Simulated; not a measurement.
Isoelectronic series with 61 electrons, all held in the configuration [Kr] 4d10 4f14 5s1, which need not be the ground one along the series. All-electron calculation, scalar-relativistic Kohn-Sham, PBEsol, spin-polarised, spherical densities, point nucleus; open shells are filled with parallel spins first (spin-orbit coupling, left out, can overturn this in heavy ions). Program: a radial shooting solver on a logarithmic mesh with Libxc functionals. Total energies (hartree) and orbital eigenvalues (hartree) (* marks an orbital that is empty in some or all of the ions):

| ion | E (hartree) | 5s down* | 5s up | 4f down | 4f up | 4d down |
|---|---|---|---|---|---|---|
| Rn25+ | -23289.9752 | -28.16970 | -28.28066 | -30.77152 | -30.79805 | -41.95630 |
| Fr26+ | -23966.1563 | -29.95313 | -30.06663 | -32.95257 | -32.97950 | -44.44313 |
| Ra27+ | -24654.6342 | -31.79125 | -31.90725 | -35.19891 | -35.22625 | -46.99727 |
| Ac28+ | -25355.5814 | -33.68459 | -33.80306 | -37.51029 | -37.53807 | -49.61856 |
| Th29+ | -26069.1792 | -35.63372 | -35.75463 | -39.88652 | -39.91474 | -52.30691 |
| Pa30+ | -26795.6177 | -37.63926 | -37.76257 | -42.32740 | -42.35607 | -55.06224 |
| U31+ | -27535.0966 | -39.70187 | -39.82756 | -44.83275 | -44.86189 | -57.88448 |
| Np32+ | -28287.8261 | -41.82226 | -41.95030 | -47.40243 | -47.43205 | -60.77357 |
| Pu33+ | -29054.0272 | -44.00117 | -44.13153 | -50.03628 | -50.06640 | -63.72949 |
| Am34+ | -29833.9329 | -46.23941 | -46.37206 | -52.73420 | -52.76483 | -66.75221 |
| Cm35+ | -30627.7890 | -48.53783 | -48.67274 | -55.49605 | -55.52720 | -69.84174 |
| Bk36+ | -31435.8553 | -50.89734 | -51.03448 | -58.32174 | -58.35343 | -72.99806 |
| Cf37+ | -32258.4062 | -53.31889 | -53.45824 | -61.21117 | -61.24340 | -76.22120 |
| Es38+ | -33095.7328 | -55.80352 | -55.94504 | -64.16424 | -64.19704 | -79.51116 |
| Fm39+ | -33948.1435 | -58.35232 | -58.49597 | -67.18088 | -67.21425 | -82.86798 |
| Md40+ | -34815.9663 | -60.96643 | -61.11220 | -70.26100 | -70.29497 | -86.29170 |
| No41+ | -35699.5501 | -63.64711 | -63.79496 | -73.40455 | -73.43912 | -89.78234 |
| Lr42+ | -36599.2671 | -66.39568 | -66.54557 | -76.61144 | -76.64664 | -93.33995 |
| Rf43+ | -37515.5147 | -69.21354 | -69.36544 | -79.88162 | -79.91747 | -96.96459 |
| Db44+ | -38448.7185 | -72.10220 | -72.25608 | -83.21504 | -83.25153 | -100.6563 |
| Sg45+ | -39399.3353 | -75.06328 | -75.21910 | -86.61162 | -86.64879 | -104.4151 |
| Bh46+ | -40367.8560 | -78.09852 | -78.25624 | -90.07133 | -90.10919 | -108.2411 |
| Hs47+ | -41354.8101 | -81.20978 | -81.36936 | -93.59410 | -93.63267 | -112.1344 |
| Mt48+ | -42360.7700 | -84.39907 | -84.56048 | -97.17988 | -97.21918 | -116.0949 |

Cost: 24 timed runs behind this needed 0.25 to 0.32 s of wall time each (median 0.28 s), on one thread (processor not recorded).
